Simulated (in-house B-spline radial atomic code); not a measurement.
Inner levels of nobelium as electrons are removed. A shift is the extra binding of the orbital against the neutral atom ([Rn] 5f14 7s2). The density at the nucleus is averaged over the nuclear charge. Computed with a radial B-spline atomic code at the basis-set limit: Dirac-Hartree-Fock, average of the configuration, finite nuclei.

```
  ion      configuration  shift of 2p3/2 (eV)  shift of 3p3/2 (eV)  shift of 2p1/2 (eV)  radius of 2p3/2 (bohr)  radius of 3p3/2 (bohr)  radius of 2p1/2 (bohr)  Σ<r²> (bohr²)  change of density at nucleus (bohr⁻³)
No70+  [Ar] 3d10 4s2 4p2              4652.76               4372.7              4679.88                 0.04961                   0.134                0.038026        0.61987                                 2050.1
No71+  [Ar] 3d10 4s2 4p1                    ?                    ?                    ?                       ?                       ?                       ?              ?                                      ?
No72+      [Ar] 3d10 4s2              4913.14              4596.64              4947.51                0.049584                  0.1337                 0.03801        0.46574                                 -289.8
No73+      [Ar] 3d10 4s1              5048.28              4713.64              5086.51                 0.04957                 0.13352                   0.038        0.39738                                 -78159
No74+          [Ar] 3d10                    ?                    ?                    ?                       ?                       ?                       ?              ?                                      ?
No75+           [Ar] 3d9              5426.17              5009.13              5473.44                0.049516                 0.13279                0.037972        0.31109                                -151983
```

**Question.** Fill in the row of No71+.

**Answer.** shift of 2p3/2 (eV): 4782.49; shift of 3p3/2 (eV): 4484.34; shift of 2p1/2 (eV): 4813.2; radius of 2p3/2 (bohr): 0.049597; radius of 3p3/2 (bohr): 0.13385; radius of 2p1/2 (bohr): 0.038018; Σ<r²> (bohr²): 0.54226; change of density at nucleus (bohr⁻³): 898.5.

**Question.** Fill in the row of No74+.

**Answer.** shift of 2p3/2 (eV): 5184.29; shift of 3p3/2 (eV): 4831.26; shift of 2p1/2 (eV): 5226.44; radius of 2p3/2 (bohr): 0.049556; radius of 3p3/2 (bohr): 0.13334; radius of 2p1/2 (bohr): 0.03799; Σ<r²> (bohr²): 0.32987; change of density at nucleus (bohr⁻³): -157297.

Time and hardware: 7 timed runs behind this took 0.41 to 2.5 s of wall time each (median 0.54 s), on one thread (processor not recorded).
